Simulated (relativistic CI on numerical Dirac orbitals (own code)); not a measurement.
## Sensitivity of the levels of No LVI to α and to the nuclear radius

Method of calculation: Dirac-Coulomb-Breit CI, KLI orbitals optimised for each configuration, derivatives by finite differences, unscaled Slater integrals, QED left out (own radial code, finite nucleus).

CI space (outside the closed core [Ar] 3d10): 4s2 4p6 4d10 4f, 4s2 4p6 4d9 4f2, 4s2 4p5 4d10 4f2, 4s2 4p6 4d10 5s, 4s2 4p6 4d10 5p, 4s 4p6 4d10 4f2, 4s2 4p6 4d9 4f 5s, 4s2 4p6 4d10 5d. Levels of other configurations are missing.

With x = (α/α₀)² − 1 an excitation energy changes as ω = ω₀ + qx; K = 2q/ω₀ is the relative enhancement. Terms are leading LS components, so labels can repeat. The field-shift factor is F = δν/δ⟨r²⟩ for the transition from the lowest level.

Lowest level 4s2 4p6 4d10 4f 2F°_5/2.

```csv
Level,ω₀ (cm⁻¹),q (cm⁻¹),F (GHz/fm²)
4s2 4p6 4d10 4f 2F°_7/2,223880,209500,39.4
4s2 4p6 4d9 4f2 4F_5/2,2693372,27470,214
4s2 4p6 4d9 4f2 4F_3/2,2694803,37340,215
4s2 4p6 4d9 4f2 4G_7/2,2726015,29770,216
4s2 4p6 4d9 4f2 2K_13/2,2743340,17420,215
4s2 4p6 4d9 4f2 4H_9/2,2762084,23080,215
4s2 4p6 4d9 4f2 2D_5/2,2774261,32100,218
4s2 4p6 4d9 4f2 4I_11/2,2778882,20320,217
4s2 4p6 4d9 4f2 4D_3/2,2808453,38170,219
4s2 4p6 4d9 4f2 4G_7/2,2811461,27900,219
4s2 4p6 4d9 4f2 4P_1/2,2832351,39360,217
4s2 4p6 4d9 4f2 2H_9/2,2841756,25780,220
4s2 4p6 4d9 4f2 4F_7/2,2905013,232800,253
```

At this charge energies of transitions that change n are usually good to better than 1 %, and those within a shell (Δn = 0) to a few per cent.

Question: Which transition from the lowest level has the largest |K|?

Answer: 4s2 4p6 4d10 4f 2F°_7/2 at 223880 cm⁻¹, K = 1.87.
